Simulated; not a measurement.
Start from `C[SiH](F)CN` and change one element to get `C[SiH](Cl)CN`.

PBE0-D4/def2-TZVP geometries, multiplicity 1. Each molecule was computed in one conformer, which needn't be the lowest.

```
                             property  `C[SiH](F)CN`
  HOMO–LUMO gap (PBE/def2-TZVPP) / eV           5.31
HOMO–LUMO gap (B3LYP/def2-TZVPP) / eV           7.14
   HOMO energy (PBE0/def2-TZVPP) / eV          -7.03
 HOMO–LUMO gap (PBE0/def2-TZVPP) / eV           7.66
HOMO energy (ωB97M-V/def2-TZVPP) / eV          -9.43
  LUMO energy (B3LYP/def2-TZVPP) / eV           0.33
```

Q: What does the change do to each property? (Best estimate.)

A: The calculation gave: 
```tsv
property	`C[SiH](Cl)CN`	shift
HOMO–LUMO gap (PBE/def2-TZVPP) / eV	5.32	0.01
HOMO–LUMO gap (B3LYP/def2-TZVPP) / eV	7.22	0.08
HOMO energy (PBE0/def2-TZVPP) / eV	-6.97	0.06
HOMO–LUMO gap (PBE0/def2-TZVPP) / eV	7.71	0.05
HOMO energy (ωB97M-V/def2-TZVPP) / eV	-9.38	0.05
LUMO energy (B3LYP/def2-TZVPP) / eV	0.48	0.15
```

With PBE0 the HOMO rises by 0.06 eV and the LUMO rises by 0.11 eV, so the gap widens by about 0.05 eV. PBE moves the HOMO by 0.08 eV and ωB97M-V by 0.05 eV.

B3LYP here is the variant with VWN-RPA as its local correlation; programs differ in this.

Positive LUMOs are unbound, so they and the gaps depend on the basis.

Wall times of runs on species here (13 atoms): PBE0-D4/def2-TZVPP single point (2 runs), 3.3 to 3.9 s each; wB97M-V/def2-TZVPP single point (2 runs), 12 to 15 s each; PBE0-D4/def2-TZVP relaxation (2 runs), 26 to 36 s each. They ran on 4 threads of Arm Neoverse V1 or Arm Neoverse V2. The hosts were shared, and the program was a development build.
